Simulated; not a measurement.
The numbers below are computed, except where a source is named.
All-electron atom: the dubnium ion Db2+ in [Rn] 5f14 6d2 7s0.75 7d0.25 (fractional occupations, a model configuration). Level of theory: scalar-relativistic Kohn-Sham, SCAN, spin-polarised, spherical densities, finite nucleus; open shells are filled with parallel spins first (spin-orbit coupling, left out, can overturn this in heavy ions); meta-GGA in the generalised Kohn-Sham scheme; Fermi nuclear charge, rms radius 5.96 fm (estimated from 0.836 A^(1/3) + 0.57 fm) (a radial shooting solver on a logarithmic mesh with Libxc functionals).

Unscreened Slater integrals over Kohn-Sham orbitals (hartree). They are taken over the spin-up orbitals.

integral,value
"F0(7d,7d)",0.15168
"F2(7d,7d)",0.084063
"F4(7d,7d)",0.057724
"F0(7d,6d)",0.19115
"F2(7d,6d)",0.044657
"F4(7d,6d)",0.019894
"G0(7d,6d)",0.010138
"G2(7d,6d)",0.013402
"G4(7d,6d)",0.011025
"F0(7d,7s)",0.18600
"G2(7d,7s)",0.012473
"F0(7d,5f)",0.20243
"F2(7d,5f)",0.020183
"F4(7d,5f)",0.0084367
"G1(7d,5f)",0.0063657
"G3(7d,5f)",0.0056779
"G5(7d,5f)",0.0045552
"F0(6d,6d)",0.42555
"F2(6d,6d)",0.22738
"F4(6d,6d)",0.15146
"F0(6d,7s)",0.36859
"G2(6d,7s)",0.14231
"F0(6d,5f)",0.53183
"F2(6d,5f)",0.15521
"F4(6d,5f)",0.077428
"G1(6d,5f)",0.067227
"G3(6d,5f)",0.054352
"G5(6d,5f)",0.042087
"F0(7s,7s)",0.33658
"F0(7s,5f)",0.42657
"G3(7s,5f)",0.023446
"F0(5f,5f)",1.0104
"F2(5f,5f)",0.50556
"F4(5f,5f)",0.33263
"F6(5f,5f)",0.24535

Derived for the open shells (J is the average intra-shell exchange parameter used in DFT+U). 6d: Racah B = F2/49 - 5 F4/441 = 0.002923 hartree, C = 35 F4/441 = 0.01202 hartree, C/B = 4.11, F4/F2 = 0.666, J = (F2 + F4)/14 = 0.02706 hartree. 7d: Racah B = F2/49 - 5 F4/441 = 0.001061 hartree, C = 35 F4/441 = 0.004581 hartree, C/B = 4.32, F4/F2 = 0.687, J = (F2 + F4)/14 = 0.01013 hartree.

The run behind this took 0.46 s (wall time) on one thread (processor not recorded).
